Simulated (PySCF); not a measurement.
## Levels of Hs⁸⁹⁺ from EOM-EA-GCCSD

Reference: closed-shell Hs⁹⁰⁺, [Ar]; one electron is added. Calculated with PySCF 2.14, two-component X2C-1e with screened spin-orbit coupling, an even-tempered Gaussian basis (16 s from 15 bohr⁻², ratio 2.6; 15 p from 19 bohr⁻², ratio 2.6; 5 d from 20 bohr⁻², ratio 2.8; 3 f from 280 bohr⁻², ratio 2.8); frozen [Ne]; the 56 highest virtual spinors dropped; of the others 54 kept and the rest restored at second order. No Breit or QED terms. Binding energies in eV.

| level | Koopmans | second order | EOM-CCSD |
| --- | --- | --- | --- |
| 3d3/2 | 13580.7 | 13582.4 | 13582.2 |
| 3d5/2 | 13145.6 | 13146.7 | 13146.5 |

For comparison, the ionisation energy of Hs⁸⁹⁺ is 13600 ± 300 eV (theoretical estimate listed by NIST; NIST Atomic Spectra Database, ionization energies).

Only part of the computed levels is shown.
